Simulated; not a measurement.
Results of a calculation; reference values are marked as such.
Tb V, 61 electrons, occupied as [Kr] 4d10 4f7 5s1 5p6 6s1 (not the ground configuration). Code: a radial shooting solver on a logarithmic mesh with Libxc functionals. Model: Dirac Kohn-Sham, SOGGA, spin-unpolarised, spherical densities, finite nucleus; open shells fill j = l - 1/2 first; Fermi nuclear charge, rms radius 5.06 fm.

Normalised radial functions P(r) = r R(r) (large component), r in bohr:

```
   r/bohr * 4f7/2 (the largest magnitude, 1.14, reaches the edge; | marks zero)
  0.00104 *
 0.001201 *
 0.001398 *
 0.001615 *
  0.00188 *
 0.002171 *
 0.002527 *
 0.002919 *
 0.003398 *
 0.003924 *
 0.004568 *
 0.005276 *
 0.006093 *
 0.007093 *
 0.008192 *
 0.009537 *
  0.01101 *
  0.01282 *
  0.01481 *
  0.01724 *
  0.01991 *
  0.02318 *
  0.02677 *
  0.03116 *
  0.03599 *
  0.04156 *
  0.04838 *
  0.05588 |*
  0.06505 |*
  0.07512 | *
  0.08746 |  *
    0.101 |   *
   0.1176 |     *
   0.1358 |        *
   0.1581 |            *
   0.1826 |                *
   0.2108 |                      *
   0.2455 |                            *
   0.2835 |                                   *
     0.33 |                                          *
   0.3811 |                                               *
   0.4437 |                                                    *
   0.5124 |                                                      *
   0.5965 |                                                      *
   0.6889 |                                                   *
    0.802 |                                               *
   0.9262 |                                         *
    1.078 |                                  *
    1.245 |                           *
    1.438 |                    *
    1.674 |              *
    1.934 |         *
    2.251 |     *
      2.6 |  *
    3.026 | *
    3.495 |*
    4.069 *
    4.699 *
    5.471 *
    6.318 *
    7.355 *
    8.494 *
```

4f7/2: eigenvalue -60.887 eV, 0 radial nodes, <r> = 0.774 bohr, 90 % of the charge inside 1.29 bohr.

Run time: the calculation behind this needed 0.16 s on one thread (processor not recorded).
